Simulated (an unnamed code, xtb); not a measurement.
Breaking the Al1–H2 bond in AlH5O (SMILES O.[AlH3]) (multiplicity 1 held, fragments rigid). Energies count from the point at 1.590 Å.
Geometry at that point (charge 0, multiplicity 1):
```
atom    x (Å)    y (Å)    z (Å)
----  -------  -------  -------
Al    -0.6979   0.3557  -0.1088
H     -0.9357   0.8594   1.3803
H     -0.1970   1.4363  -1.1709
H     -1.5082  -0.8913  -0.6710
O      1.0645  -0.6119   0.2251
H      1.7612  -0.0706   0.6184
H      1.4368  -1.0625  -0.5438
```

R- and RO- levels are restricted; in cc, def2 and unpolarised 6-31G sets they are followed outwards from rest. U- levels take the lowest unrestricted solution at each point, which mixes spins at long bonds. Active spaces are followed from a long bond inwards. Curves can end on different states.

Cores are frozen in the correlated methods.

Run with the unnamed code (Gaussian orbitals); xtb for the GFN methods. Each number belongs to the level named beside it. The GFN methods have no spin term and hold the electronic entropy of 300 K.

```json
[
 {"level": "GFN2-xTB", "energy at R = 5.087 Å (kJ/mol)": "462.4"},
 {"level": "U-HF/cc-pV(D+d)Z", "energy at R = 5.087 Å (kJ/mol)": "299.5"},
 {"level": "U-SCS-MP2/cc-pV(D+d)Z", "energy at R = 5.087 Å (kJ/mol)": "366.2"},
 {"level": "R-CCSD/cc-pV(D+d)Z", "energy at R = 5.087 Å (kJ/mol)": "394.6"},
 {"level": "R-CCSD(T)/cc-pV(D+d)Z", "energy at R = 5.087 Å (kJ/mol)": "321.7"},
 {"level": "R-CCSDT/cc-pV(D+d)Z", "energy at R = 5.087 Å (kJ/mol)": "369.9"},
 {"level": "CASSCF(2,2)/cc-pV(D+d)Z", "energy at R = 5.087 Å (kJ/mol)": "334.2"},
 {"level": "SC-NEVPT2 on CASSCF(2,2)/cc-pV(D+d)Z", "energy at R = 5.087 Å (kJ/mol)": "___"},
 {"level": "FIC-MRCISD+Q on CASSCF(2,2)/cc-pV(D+d)Z", "energy at R = 5.087 Å (kJ/mol)": "368.6"}
]
```

At this length the closed-shell reference breaks down: R-CCSD ends too high and the perturbative triples of R-CCSD(T) overcorrect it, so these two values show a failure of the methods and are not the bond's true energy.

**Question.** Complete the blanks.

**Answer.** 
- SC-NEVPT2 on CASSCF(2,2)/cc-pV(D+d)Z, energy at R = 5.087 Å (kJ/mol): 353.5

Doubts at one or more of the structures used: a spin-contaminated determinant (U-HF/cc-pV(D+d)Z, U-SCS-MP2/cc-pV(D+d)Z); other coupled-cluster roots lie near (R-CCSD/cc-pV(D+d)Z, R-CCSD(T)/cc-pV(D+d)Z, R-CCSDT/cc-pV(D+d)Z); T1 above 0.05 (R-CCSD/cc-pV(D+d)Z, R-CCSD(T)/cc-pV(D+d)Z, R-CCSDT/cc-pV(D+d)Z); a restricted determinant that unrestricted orbitals would lower (R-CCSD/cc-pV(D+d)Z, R-CCSD(T)/cc-pV(D+d)Z, R-CCSDT/cc-pV(D+d)Z).

The unnamed code is a quantum-chemistry and plane-wave program.
